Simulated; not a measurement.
C2H3AlF3N, singlet, geometry from GFN2-xTB (such geometries of metal compounds can be far from the true shape), atoms displaced at random by about 0.08 Å a coordinate; B3LYP/STO-3G, gradient.

Input for the program:
Input:
```yaml
crystal:
  periodic: [false, false, false]
  atoms:
    - {symbol: Al, position_ang: [0.26462895, 1.01788640, -0.16853545]}
    - {symbol: F, position_ang: [1.89315448, 0.61110212, -0.64511825]}
    - {symbol: F, position_ang: [0.01386855, 1.59874716, 1.23349291]}
    - {symbol: F, position_ang: [-0.42041794, 1.27310212, -1.61703007]}
    - {symbol: C, position_ang: [-1.01527723, -3.13279231, 0.54377359]}
    - {symbol: C, position_ang: [-0.63818147, -2.02597672, 0.32075333]}
    - {symbol: N, position_ang: [-0.37381605, -0.76814784, 0.28285191]}
    - {symbol: H, position_ang: [-1.82846300, -3.11201870, 1.67192145]}
    - {symbol: H, position_ang: [-0.40175982, -3.91070261, 0.94796003]}
    - {symbol: H, position_ang: [-1.58750090, -3.48232704, -0.12995167]}
basis:
  gaussian:
    orbitals: STO-3G
hamiltonian:
  xc: b3lyp
output: {forces: true}
```

It wrote (shortened):

```
Functional definition: B3LYP
562 factors; integrals over basis functions are off by at most 3.4e-5 eV
mean field evaluation 1: about -18108.2513 eV, gradient 3.8e1 eV
mean field evaluation 2: about -17912.6107 eV, gradient 1.6e2 eV
mean field evaluation 4: about -18112.4230 eV, gradient 2.0e1 eV
mean field evaluation 8: about -18113.6826 eV, gradient 1.8e-1 eV
mean field evaluation 16: about -18113.6099 eV, gradient 1.7e-4 eV
mean field -18113.60991017 eV, -665.6628863531 hartree, gradient 2.6e-5 eV, S^2 0.000000; 0 other end points of the search recorded, 0 dependent functions left out
the calculation of the forces begins
reference -18113.61009999 eV, -665.6628933288 hartree; 31, 31 occupied and 11, 11 virtual orbitals, 562 factors
Total energy: -18113.61009999 eV, -665.6628933288 hartree
Atom 0 at     0.264629     1.017886    -0.168535 Å, force     4.392026    -2.276599    -4.976704 eV/Å
Atom 1 at     1.893154     0.611102    -0.645118 Å, force    -2.188583     0.498264     1.193404 eV/Å
Atom 2 at     0.013869     1.598747     1.233493 Å, force    -0.887651     2.198766     4.136978 eV/Å
Atom 3 at    -0.420418     1.273102    -1.617030 Å, force    -1.027178     0.432291    -0.379180 eV/Å
Atom 4 at    -1.015277    -3.132792     0.543774 Å, force    -5.844231   -15.892328    13.991621 eV/Å
Atom 5 at    -0.638181    -2.025977     0.320753 Å, force     9.232904    29.024832    -3.511198 eV/Å
Atom 6 at    -0.373816    -0.768148     0.282852 Å, force    -1.846226    -8.959431    -0.053702 eV/Å
Atom 7 at    -1.828463    -3.112019     1.671921 Å, force     2.245970     0.095754    -3.779825 eV/Å
Atom 8 at    -0.401760    -3.910703     0.947960 Å, force     1.654641    -0.994571    -0.058843 eV/Å
Atom 9 at    -1.587501    -3.482327    -0.129952 Å, force    -5.731673    -4.126977    -6.562551 eV/Å
Dipole moment:    -0.593477    -1.141664     0.422797 e Å
```
